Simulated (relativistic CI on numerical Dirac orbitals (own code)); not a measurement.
What each ingredient does to the levels of Rf II

Base calculation: Dirac-Coulomb-Breit CI, KLI orbitals optimised for each configuration, a model potential for QED, valence Slater integrals scaled by 0.85, P86 correlation energy added to each configuration.

Configurations in the expansion (outside the closed core [Rn] 5f14): 6d 7s2, 6d2 7s, 6d3, 6d 7s 7p, 7s2 7p, 6d2 7p, 6d 7s 7d, 7s2 6f, 7s2 8p, 7s2 8s, 6d 7s 7f, 7s2 9s, 6d 7s 8s, 7s2 7d, 6d 7p2, 7p3, 6f 7p2, 7p2 8p, 7s 7p2, 7p2 7d. Double excitations out of closed p, d and f shells are left out; levels of such configurations are missing from the list, as are those of other unlisted configurations, and high levels can miss mixing partners. These lack a partner that the ground configuration has and come out too high: 7s2 8s, 7s2 9s.

The lowest level and the first level of each name with at least 55 % of one term (blank where a level has no safe partner in the second run):

```csv
Level,Base (cm⁻¹),Shift (cm⁻¹)
6d 7s2 2D_3/2,0.0,0.0
6d 7s2 2D_5/2,5302.7,+82.7
6d2 7s 4F_3/2,14158.4,-1327.0
6d2 7s 4F_5/2,15700.5,-1305.7
7s2 7p 2P°_1/2,16461.1,+2918.2
6d2 7s 4F_7/2,18166.4,-1328.1
6d2 7s 4F_9/2,20982.9,-1313.4
6d2 7s 4P_1/2,21771.1,-883.5
6d2 7s 4P_3/2,23704.2,-1114.3
6d2 7s 4P_5/2,23766.9,-1032.6
6d 7s 7p 4F°_3/2,26248.3,+1016.0
6d2 7s 2F_5/2,26786.7,-1062.8
6d2 7s 2D_3/2,26884.5,-985.3
6d2 7s 2P_1/2,29080.3,-1246.5
```

For a near-neutral ion this model can misplace configurations by up to about 10,000 cm⁻¹ (more where the count of f electrons changes) and terms by 10 to 25 % of their spread. Rates follow the energies as ν³ (E1, M1) or ν⁵ (E2), so they and the lifetimes can be off by large factors. The fine structure of a lone outer electron comes out too small, for d and f at times inverted, and misplaced configurations move strength between like terms.

Task: One thing was changed in a second run, which moved the levels as shown. Which?
A. no correlation estimate
B. one mean potential for all configurations
C. configuration mixing switched off
D. Breit term removed
E. QED terms removed
F. Slater integrals left unscaled

Result: B. One mean potential for all configurations. One potential for all configurations removes the relaxation of the orbitals, which moves whole configurations and changes the integrals a little.

LS names give the leading component of a level, which can be under half, so a name can repeat, a term be missing and a line seem to break the LS rules.

Of two timed runs behind this, the shorter needed 0.93 s of wall time and the longer 4.8 s, on one thread of Arm Neoverse N1. The hosts were shared, so the times are rough.
